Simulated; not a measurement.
# Reading a saddle point

A first-order saddle point of CH₆GaNO, closed shell, PBE0-D4/def2-TZVP, with one imaginary mode of 1320i cm⁻¹:

```csv
atom,x (Å),y (Å),z (Å)
Ga1,-1.0040,0.2846,1.4756
N2,0.5216,0.1016,0.1503
C3,0.3890,-0.5488,-1.1465
O4,-0.8621,1.9175,0.9450
H5,0.1017,1.2566,0.2516
H6,-1.6278,-0.8528,2.2996
H7,1.4563,-0.0173,0.5235
H8,1.1508,-0.2009,-1.8503
H9,0.4608,-1.6382,-1.0759
H10,-0.5863,-0.3023,-1.5727
```

Computed with an electronic-structure code (basis: def2-TZVPP and def2-QZVPP); correlated methods freeze the cores. Filled d shells of the heavier atoms are correlated. The def2 sets are not built for correlating such inner shells, so the correlated values are less sure here. Extrapolation: Hartree–Fock as exp(−7.88 √X), correlation as X^−2.97.

**Question.** Which contacts change along the imaginary mode, and what lies on either side? (Judge from chemistry; the calculation decides.)

**Answer.** By the calculation: The step is CH₆GaNO ([CH3][NH][GaH][OH]) → CH₅N ([CH3][NH2]) + GaHO ([O][GaH]) (still joined by a long Ga–N bond), with the molecules in contact on both sides. Shortening one way: N2–H5; lengthening the same way: Ga1–N2, O4–H5.
```
  pair  one side (Å)  saddle (Å)  other side (Å)
 N2–H5          3.13        1.23            1.02
Ga1–N2          1.82        2.03            2.17
 O4–H5          0.96        1.36            2.45
```

**Question.** Which side is lower, and how far does the saddle lie above each? (An estimate is asked for; the value comes from the calculation.)

**Answer.** Computed: The side with Ga1–N2, O4–H5 short is lower by 145.8 kJ/mol; the saddle lies 188.6 kJ/mol above it and 42.8 kJ/mol above the other (CCSD(T) at an estimated basis limit (MP2 extrapolated from triple and quadruple zeta, plus CCSD(T) − MP2 in triple zeta); electronic energies).

T1 diagnostic: at most 0.023.

Labels in which every atom is bracketed show which atoms are joined, not bond orders.

For scale, one of the runs: CCSD(T)/def2-TZVPP, 225 basis functions, launched by `dft run in.yaml --threads 4 --pin off --events-out ev --progress --plain --max-ram 9574MiB`. The run took 3.9 min on 4 CPU threads of an Intel Xeon (shared host), with 3.8 GiB of host memory at its peak.
